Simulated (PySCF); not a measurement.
A survey of ¹⁷O NMR shifts

[PySCF: geometry from GFN2-xTB; shieldings: GIAO PBE0/pcSseg-1; one averaged value for each set of equivalent atoms; no solvent; non-relativistic; a single conformation]

Shieldings were converted by a linear fit to measured shifts: ¹⁷O (scatter 10.7 ppm rms, 12.2 ppm with the 3 outliers that the fit left out vs liquid water, solution or neat liquid). Occasional misses reach two or three times the rms, and more in compound classes unlike the fitted ones.

**Question.** Give the ¹⁷O shifts of `C=CO/C(=C/F)OC`, `O=C1C[C@H](CCF)O1`.

**Answer.** 
```json
{"compound": "[CH2:1]=[CH:2][O:3]/[C:4](=[CH:5]/[F:6])[O:7][CH3:8]", "environment": "O3: ether oxygen", "δ (ppm)": "109.5"}
{"compound": "[CH2:1]=[CH:2][O:3]/[C:4](=[CH:5]/[F:6])[O:7][CH3:8]", "environment": "O7: ether oxygen", "δ (ppm)": "50.0"}
{"compound": "[O:1]=[C:2]1[CH2:3][C@H:4]([CH2:5][CH2:6][F:7])[O:8]1", "environment": "O1: ester carbonyl oxygen", "δ (ppm)": "360.6"}
{"compound": "[O:1]=[C:2]1[CH2:3][C@H:4]([CH2:5][CH2:6][F:7])[O:8]1", "environment": "O8: ester alkoxy oxygen", "δ (ppm)": "244.3"}
```

**Question.** Match the shifts 56.8, -17.3, -59.1 ppm to `C[Si@H]([SiH2]OC[SiH3])S[SiH3]`, `C[Si@@](O)([SiH2]P)C1=CCC1`, `CC(C)O[Si@H](C)F`.

**Answer.** 56.8: CC(C)O[Si@H](C)F (oxygen bonded to C, Si); -17.3: C[Si@@](O)([SiH2]P)C1=CCC1 (oxygen bonded to Si, H); -59.1: C[Si@H]([SiH2]OC[SiH3])S[SiH3] (oxygen bonded to C, Si).

Cost: 5 timed runs behind this (PBE0/pcSseg-1 NMR shielding; inputs of 15 to 22 atoms) took 20 s to 3.6 min of wall time each (median 49 s), on one thread of various Arm Neoverse and Intel Xeon processors. The hosts were shared with other jobs.
